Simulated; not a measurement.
CH2N, charge -1, singlet, geometry from GFN2-xTB (a state made from the parent by changing its charge) (a gas-phase anion, which may not be bound at this level), atoms displaced at random by about 0.05 Å a coordinate. Base run: PBE/def2-SVP.

Here is a job for the program.
Input:
```yaml
crystal:
  periodic: [false, false, false]
  atoms:
    - {symbol: C, position_ang: [-0.42467695, 0.10635892, 0.05738058]}
    - {symbol: N, position_ang: [0.71257070, -0.12400999, -0.07270440]}
    - {symbol: H, position_ang: [-1.30546001, -0.62681039, 0.09072546]}
    - {symbol: H, position_ang: [-0.94920641, 1.20609202, -0.04671952]}
basis:
  gaussian:
    orbitals: def2-SVP
hamiltonian:
  xc: pbe
total_charge: -1
relax: {}
```

Variants of this job, named by their change:

```json
[
 {"change": "base", "ΔE vs base (kJ/mol)": "0.00", "optimiser steps": "7"},
 {"change": "relax = max_displacement: 0.5", "ΔE vs base (kJ/mol)": "0.00", "optimiser steps": "7"},
 {"change": "relax = f_tol: 0.002", "ΔE vs base (kJ/mol)": "0.00", "optimiser steps": "7"},
 {"change": "relax = escape_saddle: false", "ΔE vs base (kJ/mol)": "0.00", "optimiser steps": "7"},
 {"change": "relax = f_tol: 0.05", "ΔE vs base (kJ/mol)": "0.00", "optimiser steps": "6"},
 {"change": "relax = f_tol: 0.1", "ΔE vs base (kJ/mol)": "0.00", "optimiser steps": "5"},
 {"change": "relax = max_displacement: 0.02", "ΔE vs base (kJ/mol)": "0.00", "optimiser steps": "7"}
]
```

A gas-phase anion may not be bound at this level; its values then depend on the basis.
